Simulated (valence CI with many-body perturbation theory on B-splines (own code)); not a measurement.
Questions on Ts XXXV

Calculated by relativistic CI+MBPT: five valence electrons over a frozen Dirac-Fock core [Xe] 4f14 5d10, a basis of 7 s, 7 p, 7 d, 7 f, 4 g, 2 h functions for each j, with the one-electron correlation potential Σ1, the two-electron term Σ2, the three-electron term Σ3, Breit, model QED; selected CI, second order for the rest, scaled by the run's own slope (own B-spline code, finite nucleus).

No measured spectrum was set against this ion. As an estimate, large intervals hold to a few tenths of a per cent, small ones and those within an open d or f shell to about a per cent. Among the levels kept, up to 890 cm⁻¹ of a level comes from second order outside the variational space, and about a tenth of that is noise between levels of different J, which matters for small intervals. The start configuration was taken from a lighter ion of the sequence.

Levels are named by their leading jj configuration (3d3/2^4 stands for four electrons in 3d with j = 3/2), which in mixed levels can hold well under half, so a name can repeat and another be missing.

Rates and lifetimes use the calculated energies. Strong lines usually hold to 10 to 20 %, long lifetimes can be off by a factor of two.

Problem. What is the ground level?

Solution. (5f5/2^5) J=5/2, composition 35 % 5f⁵ ⁴G° + 21 % 5f⁵ ²F° + 17 % 5f⁵ ⁶H°, g = 0.755.

Problem. How well does LS coupling describe the low levels?

Solution. Among the lowest 20 levels the leading LS term, summed over configurations, holds 29 % on average. For single configurations the figures are 29 % in LS and 92 % in jj coupling. Terms mix most in the J = 9/2 level at 15.406 eV, where the leading one holds 17 %.

Problem. What is the ionisation energy?

Solution. 1041.8 eV.

Problem. Name the longest-lived excited levels whose lifetime is computed, and their main decay.

Solution. (5f5/2^3 5f7/2^2) J=21/2 at 24.890 eV lives 54.0 s, mostly by M1 to (5f5/2^3 5f7/2^2) J=19/2; (5f5/2^4 5f7/2) J=11/2 at 13.111 eV lives 254 ms, mostly by M1 to (5f5/2^4 5f7/2) J=9/2. The lifetime of (5f5/2^4 5f7/2) J=15/2 is too uncertain to give, and may be longer.

Problem. Where does the other parity begin?

Solution. At (5f5/2^4 6s) J=7/2, 13.383 eV.

Timing: the run behind this took 22 min of wall time on one thread of Intel Xeon at 2.3 GHz. The host was shared with other jobs.
